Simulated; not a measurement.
A nudged elastic band was laid between two geometries of CH₄NOSi (8 atoms, charge 1, multiplicity 1).

Level of theory: RKS PBE/def2-SVP.

- movable images: 9
- climbing image: yes
- spring: 5.0 eV/Å²
- optimiser: quadratic models (default)
- start path: through a guess of the saddle point
- force threshold: 0.05 eV/Å
- iteration limit: 60
- end points: relaxed

Initial state:

```xyz
8
Properties=species:S:1:pos:R:3
C -0.449 1.485 -0.510
O 0.226 0.210 -0.296
Si 0.239 -1.242 0.307
N 1.023 -2.414 1.028
H -1.275 1.332 -1.228
H -0.812 1.870 0.459
H 0.322 2.151 -0.939
H 0.726 -3.391 1.180
```

Final state:

```xyz
8
Properties=species:S:1:pos:R:3
C -0.453 1.485 -0.512
O -0.157 0.064 -0.381
Si 0.516 -1.133 0.386
N 0.469 -2.638 0.874
H -1.242 1.546 -1.284
H -0.814 1.872 0.458
H 0.462 2.006 -0.847
H 1.219 -3.201 1.306
```

Task: Which bonds break or form, and what moves?

Result: No bond is made or broken.  The two ends are copies of one structure, up to a mirror image or an exchange of like atoms.

Task: Give the energies along the band, and the barrier.

Result: It converged. The highest image is number 8 of 0 to 10, 0.1 kcal/mol above the ends, which have the same energy within 2 meV. The top lies less than 8 meV above the higher end, about what the thresholds resolve: that end is a shoulder or a very shallow well. A vibrational analysis at the climbing image gives one clearly imaginary mode, 61i cm⁻¹: a first-order saddle point. Limits of this set-up: the dipole of an ion depends on the origin.

| image | path coordinate (Å) | energy (kcal/mol) |
| --- | --- | --- |
| 0 | 0.00 | 0.0 |
| 1 | 0.27 | 0.1 |
| 2 | 0.54 | 0.1 |
| 3 | 0.80 | 0.1 |
| 4 | 1.07 | 0.0 |
| 5 | 1.34 | 0.0 |
| 6 | 1.61 | 0.0 |
| 7 | 1.88 | 0.1 |
| 8 | 2.14 | 0.1 |
| 9 | 2.46 | 0.1 |
| 10 | 2.77 | 0.0 |

Task: What is the geometry of the highest image?

Result: 
```xyz
8
Properties=species:S:1:pos:R:3:forces:R:3
C -0.455 1.487 -0.513 0.01 0.00 0.01
O -0.369 0.082 -0.136 0.00 0.00 -0.01
Si 0.435 -1.205 0.262 -0.01 0.00 0.00
N 0.588 -2.510 1.144 0.00 0.00 0.00
H -1.190 1.544 -1.336 0.00 0.00 0.00
H -0.809 2.036 0.379 0.00 0.00 0.00
H 0.537 1.849 -0.838 0.00 0.00 0.00
H 1.263 -3.284 1.039 0.00 0.00 0.00
```

Run time: 6.3 min on 1 thread of AMD EPYC 9R14 (Zen 4), on a shared host, peak memory 0.25 GiB.
